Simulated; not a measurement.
Results of a calculation; reference values are marked as such.
Fractional charge and spin in the 7s shell of einsteinium: the spin-up occupation runs from 0 to 1 and the spin-down occupation from 0 to 1; the fullest corner is Es, [Rn] 5f(up 5.5, down 5.5) 7s(up 1, down 1). Level of theory: scalar-relativistic Kohn-Sham, PBEsol, spin-polarised, spherical densities, point nucleus (a radial shooting solver on a logarithmic mesh with Libxc functionals). Energy (eV) above the fullest corner. The planes named below are the two flat planes that join the four corners, with an edge along up + down = one added electron.

down \ up       0    0.25     0.5   0.75      1
0          19.074  15.394  12.068  9.092  6.462
0.25       15.394  12.131   9.211  6.629  4.383
0.5        12.068   9.211   6.685  4.488  2.616
0.75        9.092   6.629   4.488  2.665  1.157
1           6.462   4.383   2.616  1.157  0.000

Corners above the fullest one (they belong to Es+ and the next ion): (up 1, down 0) 6.462 eV, (up 0, down 1) 6.462 eV, (up 0, down 0) 19.074 eV. With half an added electron in each spin the energy lies 0.222 eV from the planes, and with half an added electron in spin up alone -0.700 eV. The planes are only a guide here: the flat-plane condition holds for ground states with one frontier orbital, while other shells are open and held unpolarised.

Timing: 15 timed runs behind this took 0.42 to 0.44 s of wall time each (median 0.43 s), on one thread (processor not recorded).
